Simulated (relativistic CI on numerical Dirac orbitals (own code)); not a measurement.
Computed by Dirac-Coulomb-Breit CI, KLI orbitals optimised for each configuration, a model potential for QED, unscaled Slater integrals (own radial code, finite nucleus).

The strongest absorption lines from the ground level of an ion, among the configurations computed and to levels below about 189 eV (vacuum wavelength in nm, gf): 7.5437 (1.5), 7.6318 (0.74), 7.6490 (0.3), 7.7597 (0.54), 7.8835 (0.072), 7.9300 (0.35), 8.2655 (0.33), 8.4252 (0.29).

Task: Which ion is it?
A. Md XXV
B. Md XXIX
C. Md XXVII
D. Bk XXIII

Result: C. Md XXVII has 75 electrons and the ground level 5s²5p⁶5d⁷ ⁴F9/2; the strongest line goes to 5s²5p⁶5d⁶5f ²I°11/2. The pattern of lines fixes the number of electrons, and along that sequence the line energies rise steadily with the charge (about as its square where n changes within one kind of shell, about linearly where n is kept but much faster in heavy ions where fine structure, which grows about as Z⁴, sets the gap, and irregularly where shells cross), which fixes Z. Configurations outside the model, such as inner-shell arrays, can give stronger lines. At this charge energies of transitions that change n are usually good to better than 1 %, and those within a shell (Δn = 0) to a few per cent. Terms inside the open d or f shell come out 10 to 20 % too wide with unscaled integrals.

LS names give the leading component of a level, which can be under half, so a name can repeat, a term be missing and a line seem to break the LS rules.

Timing: the run behind this took 2.6 s of wall time on one thread (processor not recorded).
